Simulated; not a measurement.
Species: neutral boron. Configuration: [He] 2s2 2p1. Calculated with a radial shooting solver on a logarithmic mesh with Libxc functionals: Dirac Kohn-Sham, PBE, spin-unpolarised, spherical densities, finite nucleus; open shells are shared between the two j in proportion to 2j + 1; Fermi nuclear charge, rms radius 2.406 fm.

Unscreened Slater integrals over Kohn-Sham orbitals (eV). Large and small components are both included.

F0(2p3/2,2p3/2): 10.992
F2(2p3/2,2p3/2): 4.8957
F0(2p3/2,2p1/2): 10.994
G2(2p3/2,2p1/2): 4.8964
F0(2p3/2,2s1/2): 11.763
G1(2p3/2,2s1/2): 7.2119
F0(2p3/2,1s1/2): 16.056
G1(2p3/2,1s1/2): 1.2444
F0(2p1/2,2p1/2): 10.997
F0(2p1/2,2s1/2): 11.766
G1(2p1/2,2s1/2): 7.2136
F0(2p1/2,1s1/2): 16.065
G1(2p1/2,1s1/2): 1.2458
F0(2s1/2,2s1/2): 12.692
F0(2s1/2,1s1/2): 17.996
G0(2s1/2,1s1/2): 1.1998
F0(1s1/2,1s1/2): 78.069

The run behind this took 0.06 s on one thread (processor not recorded).
